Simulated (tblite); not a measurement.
C7H5FN (doublet state).
Geometry (GFN2-xTB, Å), atoms numbered from 1 in this order:
```xyz
14
C7H5FN angstrom
N      2.9916   -0.2136   -0.2765
C      1.9721    0.5024   -0.1205
C      0.5575    0.1198   -0.0373
C      0.1636   -1.2261   -0.1384
C     -1.1556   -1.5263   -0.0572
C     -2.1316   -0.5843    0.1206
F     -3.4311   -0.9050    0.1977
C     -1.7627    0.7558    0.2249
C     -0.4266    1.0912    0.1440
H      2.8305   -1.2161   -0.3594
H      2.1548    1.5715   -0.0319
H      0.9062   -1.9989   -0.2787
H     -2.5319    1.4999    0.3661
H     -0.1374    2.1293    0.2242
```

Level: GFN2-xTB in tblite, geometry and Hessian alike; calculated harmonic values, unscaled, isolated species. Against measured fundamentals such values can be off by several per cent, at times by over 20. One conformer, not necessarily the lowest. Open shells enter through the occupations alone, without spin polarisation, and single modes of such species can be off by tens of per cent.

Harmonic wavenumbers (cm⁻¹): 47.5, 128.9, 209.9, 295.5, 364.6, 365.5, 395.0, 479.7, 539.8, 598.8, 610.9, 725.1, 754.1, 823.3, 834.0, 859.3, 891.0, 986.2, 1055.3, 1120.9, 1150.6, 1164.5, 1201.9, 1253.2, 1285.2, 1342.9, 1397.3, 1444.6, 1499.6, 1605.5, 1709.5, 2987.2, 3056.1, 3077.3, 3091.3, 3319.1.

A = 5478, B = 978.3, C = 830.1 MHz; mass 122.041 u (most abundant isotopes); point group Cs, symmetry number 1; spin multiplicity 2.

Q: What is the zero-point energy?

A: Half the sum of the wavenumbers: 21336 cm⁻¹ = 255.23 kJ/mol.

Q: Give the ideal-gas entropy at 500 K and 1 bar in the rigid-rotor, harmonic-oscillator model (classical rotation).

A: Translation 179.52, rotation 126.40, vibration 141.72, spin (R ln 2) 5.76: S = 453.4 J/(mol K).

Q: And Cp and H(500 K) − H(0)?

A: Cp = 189.54 J/(mol K), of which vibrations give 156.28 (their classical limit is 36 R = 299.3); H(500 K) − H(0) = 55.28 kJ/mol without the zero-point energy, 38.65 from vibrations.

Q: Blend soft modes into free rotors: weight 1/[1 + (100 cm⁻¹/ν̃)⁴] for the oscillator and the rest for a rotor with moment μB/(μ + B), μ = h/(8π²ν), B = 10⁻⁴⁴ kg m². What vibrational entropy results?

A: 133.40 J/(mol K) in place of 141.72, which changes −T·S at 500 K by +4.16 kJ/mol.

Q: What must be added to the electronic energy to get the Gibbs energy at 500 K and 1 bar?

A: ZPE + [H(500 K) − H(0)] − T·S = 255.23 + 55.28 − 226.71 = 83.80 kJ/mol.

Hindered rotation and anharmonicity are outside this model. Other conformers, if any are populated, would add a mixing term that is left out.

Cost: the GFN2-xTB harmonic vibrations run behind this (14 atoms in its input) needed 0.32 s of wall time on one thread of Arm Neoverse V2. The host was shared with other jobs, which can slow a run.
